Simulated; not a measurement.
Lu4+, 67 electrons, occupied as [Xe] 4f13. Calculated with a radial shooting solver on a logarithmic mesh with Libxc functionals: non-relativistic Kohn-Sham, XLYP, spin-polarised, spherical densities, point nucleus; open shells are filled with parallel spins first (spin-orbit coupling, left out, can overturn this in heavy ions); relativity is left out, which matters for an element this heavy.

Unscreened Slater integrals over Kohn-Sham orbitals (cm^-1). They are taken over the spin-up orbitals.

integral,value
"F0(4f,4f)",308390
"F2(4f,4f)",147810
"F4(4f,4f)",92985
"F6(4f,4f)",66965
"F0(4f,5p)",176990
"F2(4f,5p)",55559
"G2(4f,5p)",24466
"G4(4f,5p)",19727
"F0(4f,5s)",191560
"G3(4f,5s)",26978
"F0(5p,5p)",144680
"F2(5p,5p)",78413
"F0(5p,5s)",151430
"G1(5p,5s)",104550
"F0(5s,5s)",159460

Derived for the open shells (J is the average intra-shell exchange parameter used in DFT+U). 4f: F4/F2 = 0.629, F6/F2 = 0.453, J = (286 F2 + 195 F4 + 250 F6)/6435 = 11990 cm^-1.

Cost: the calculation behind this took 0.32 s of wall time on one thread (processor not recorded).
